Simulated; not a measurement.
Input (r2SCANh/def2-TZVPD):

Input:
```yaml
crystal:
  periodic: [false, false, false]
  atoms:
    - {symbol: C, position_ang: [1.68921057, -0.38959497, -0.52708370]}
    - {symbol: C, position_ang: [0.75462190, 0.15395693, 0.24251572]}
    - {symbol: C, position_ang: [-0.62612724, 0.49238941, -0.22442466]}
    - {symbol: O, position_ang: [-1.62950208, -0.17134035, 0.54492743]}
    - {symbol: H, position_ang: [1.50020664, -0.61143889, -1.57187190]}
    - {symbol: H, position_ang: [2.67602028, -0.62453304, -0.14926218]}
    - {symbol: H, position_ang: [0.95992023, 0.36218275, 1.28875840]}
    - {symbol: H, position_ang: [-0.72965390, 0.26416257, -1.29209074]}
    - {symbol: H, position_ang: [-0.82542426, 1.55786458, -0.09042587]}
    - {symbol: H, position_ang: [-1.45128369, -1.11802335, 0.50942869]}
basis:
  gaussian:
    orbitals: def2-TZVPD
hamiltonian:
  xc: {name: r2SCANh}
output: {forces: true}
```

Output:

```
Functional definition: r2SCANh
integrals: 0.09 GiB planned
1012 factors; their error is unknown
mean field: 1.04 GiB planned
mean field evaluation 1: about -5245.5602 eV, gradient 6.2e1 eV
mean field evaluation 2: about -5240.5750 eV, gradient 8.0e1 eV
mean field evaluation 4: about -5253.7361 eV, gradient 4.7e0 eV
mean field evaluation 8: about -5253.7536 eV, gradient 6.1e-1 eV
mean field evaluation 16: about -5253.7541 eV, gradient 2.2e-5 eV
mean field -5253.75410009 eV, -193.0719020560 hartree, gradient 2.4e-5 eV, S^2 0.000000; 0 other end points of the search recorded, 0 dependent functions left out
the calculation of the forces begins
reference -5253.75411434 eV, -193.0719025797 hartree; 16, 16 occupied and 189, 189 virtual orbitals, 1012 factors
Total energy: -5253.75411434 eV, -193.0719025797 hartree
Atom 0 at     1.689211    -0.389595    -0.527084 Å, force    -0.039834     0.015406     0.015845 eV/Å
Atom 1 at     0.754622     0.153957     0.242516 Å, force    -0.078360    -0.007126    -0.055497 eV/Å
Atom 2 at    -0.626127     0.492389    -0.224425 Å, force     0.015944    -0.116122     0.085096 eV/Å
Atom 3 at    -1.629502    -0.171340     0.544927 Å, force     0.127530    -0.015770    -0.074008 eV/Å
Atom 4 at     1.500207    -0.611439    -1.571872 Å, force    -0.019362     0.011303     0.005227 eV/Å
Atom 5 at     2.676020    -0.624533    -0.149262 Å, force    -0.013453     0.009918     0.012042 eV/Å
Atom 6 at     0.959920     0.362183     1.288758 Å, force    -0.001170    -0.001072     0.006834 eV/Å
Atom 7 at    -0.729654     0.264163    -1.292091 Å, force    -0.000971    -0.009171     0.010763 eV/Å
Atom 8 at    -0.825424     1.557865    -0.090426 Å, force    -0.001500    -0.016880     0.009281 eV/Å
Atom 9 at    -1.451284    -1.118023     0.509429 Å, force     0.011175     0.129514    -0.015582 eV/Å
Dipole moment:     0.252168    -0.134160    -0.147817 e Å
```
